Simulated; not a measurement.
`C/N=C\[Se]C` + `[Cl][InH2]` → `C[Se][InH][Cl]` + `C=NC`  (formal exchange of groups at the Se–C bond)

Isolated molecules relaxed with PBE0-D4/def2-TZVP; ΔE leaves out vibrations. CCSD(T)/CBS adds triple-zeta CCSD(T) − MP2 to the extrapolated MP2 energy (def2 sets, frozen cores). DFT in def2-TZVPP. B3LYP here is the variant with VWN-RPA as its local correlation; programs differ in this. def2 core potentials past Kr. For In, Se outer-core shells are correlated without core-valence functions, which leaves a few kJ/mol of doubt a bond. Scalar relativity is left out up to krypton. One conformer a species, not always the lowest.

`C/N=C\[Se]C`:

Z-matrix (Å, degrees):
```
C
N 1 1.439
H 1 1.100 2 112.5
H 1 1.090 2 109.8 3 121.3
H 1 1.096 2 109.9 3 -120.3
C 2 1.253 1 119.4 3 37.1
Se 6 1.919 2 127.0 1 0.3
H 6 1.091 2 120.1 1 179.5
C 7 1.943 6 95.7 2 -175.2
H 9 1.089 7 110.1 6 -56.6
H 9 1.088 7 110.4 6 66.1
H 9 1.089 7 106.7 6 -175.0
```

`[Cl][InH2]`:

```xyz
4

Cl    0.613   -1.817    0.813
In   -0.077    0.227   -0.102
H    -1.748    0.499    0.096
H     1.212    1.092   -0.808
```

`C[Se][InH][Cl]`:

Z-matrix (Å, degrees):
```
C
Se 1 1.962
H 1 1.086 2 110.5
H 1 1.089 2 105.6 3 119.0
H 1 1.086 2 110.3 3 -122.1
In 2 2.475 1 99.1 3 57.8
Cl 6 2.344 2 111.2 1 -0.6
H 6 1.701 2 131.3 1 179.7
```

`C=NC`:

```xyz
8

C     1.149    0.233   -0.559
N     0.302    0.672    0.259
C    -0.888   -0.107    0.480
H     1.024   -0.711   -1.110
H     2.060    0.803   -0.744
H    -0.930   -1.030   -0.118
H    -0.953   -0.365    1.540
H    -1.764    0.506    0.252
```

(1) Is it downhill or uphill in electronic energy at CCSD(T)/CBS, and by how much? (Best estimate.)

(2) What do these levels give: r2SCAN-D4, PBE0-D4, B3LYP-D4, ωB97X-V, ωB97M-V, B2PLYP, r2SCAN, B3LYP, HF/def2-QZVPP, MP2/def2-QZVPP, HF/CBS(def2), MP2/CBS(def2)? (An estimate is asked.)

Largest T1 diagnostic among the species: 0.014.

## Answers

(1) The calculation gave: Downhill: ΔE = -130.4 kJ/mol.

(2) The calculation gave: r2SCAN-D4 -114.7, PBE0-D4 -120.0, B3LYP-D4 -121.7, ωB97X-V -121.6, ωB97M-V -123.0, B2PLYP -123.9, r2SCAN -115.1, B3LYP -123.2, HF/def2-QZVPP -144.4, MP2/def2-QZVPP -127.6, HF/CBS(def2) -144.3, MP2/CBS(def2) -131.1 kJ/mol.

In def2-TZVPP, CCSD(T) changes the Hartree–Fock value by +22.3 kJ/mol (the triples alone add +3.9 kJ/mol) and MP2 changes it by +21.6 kJ/mol. From PBE to PBE0 (25 % exact exchange), in def2-TZVPP and without D4, ΔE moves by −8.8 kJ/mol.

Wall times of runs on species here (4 to 12 atoms): PBE0-D4/def2-TZVPP single point (4 runs), 0.8 to 4.2 s each on 2 to 4 threads; r2SCAN-D4/def2-TZVPP single point (4 runs), 1.6 to 6.5 s each on 2 to 4 threads; B97M-V/def2-TZVPP single point (3 runs), 2.2 to 12 s each on 2 to 4 threads; CCSD(T)/def2-QZVPP single point, 9 s on 4 threads; PBE0-D4/def2-TZVP relaxation (4 runs), 4 to 37 s each on 2 to 4 threads; CCSD(T)/def2-TZVPP single point (4 runs), 2 s to 3.6 min each on 2 to 4 threads. They ran on AMD EPYC 9R45 or Arm Neoverse V1 (where recorded). Some hosts were shared, so the times are rough. The program was a development build.
